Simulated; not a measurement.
Isolated molecules relaxed with PBE0-D4/def2-TZVP; ΔE leaves out vibrations. CCSD(T)/CBS is the MP2 limit (def2-TZVPP, def2-QZVPP) plus CCSD(T) − MP2 in def2-TZVPP, frozen cores. This one scheme is used for every species. Functionals use def2-TZVPP. def2 core potentials past Kr. For Sn outer-core shells are correlated without core-valence functions, which leaves a few kJ/mol of doubt a bond. Each species was taken in one conformer, which may not be the lowest.

Consider the ligand exchange at the Sn–C bond: `B[CH2][SnH]([Cl])[Cl]` + HCl → `[Cl][SnH]([Cl])[Cl]` + `BC`.

Is it downhill or uphill in electronic energy at CCSD(T)/CBS, and by how much? (Estimate.)

The calculation gave: Downhill: ΔE = -14.7 kcal/mol.

What do these levels give: BLYP-D4, r2SCAN-D4, B97M-V, CAM-B3LYP-D4, ωB97X-V, BHLYP, LC-ωPBE, MP2/def2-SVP, HF/def2-TZVPP, SCS-MP2/def2-TZVPP, CCSD(T)/def2-TZVPP, CCSD/CBS(def2)? (An estimate is asked.)

The program gave: BLYP-D4 -16.7, r2SCAN-D4 -17.1, B97M-V -19.0, CAM-B3LYP-D4 -17.5, ωB97X-V -17.2, BHLYP -19.5, LC-ωPBE -17.3, MP2/def2-SVP -15.9, HF/def2-TZVPP -22.0, SCS-MP2/def2-TZVPP -14.7, CCSD(T)/def2-TZVPP -13.7, CCSD/CBS(def2) -15.6 kcal/mol.

Largest T1 diagnostic among the species: 0.011.

In def2-TZVPP, CCSD(T) changes the Hartree–Fock value by +8.2 kcal/mol (the triples alone add +0.9 kcal/mol) and MP2 changes it by +8.6 kcal/mol. From BLYP to BHLYP (50 % exact exchange), in def2-TZVPP and without D4, ΔE moves by −0.7 kcal/mol.

Wall times of runs on species here (2 to 10 atoms): CCSD(T)/def2-SVP single point (4 runs), 0.1 to 10 s each; CAM-B3LYP-D4/def2-TZVPP single point (4 runs), 0.25 to 5.5 s each; wB97X-V/def2-TZVPP single point (4 runs), 0.6 to 12 s each; PBE0-D4/def2-TZVP vibrational analysis (4 runs), 1.5 s to 4.1 min each. They ran on 2 to 4 threads of Arm Neoverse V2 (where recorded). Some hosts were shared, so the times are rough. The program was a development build.
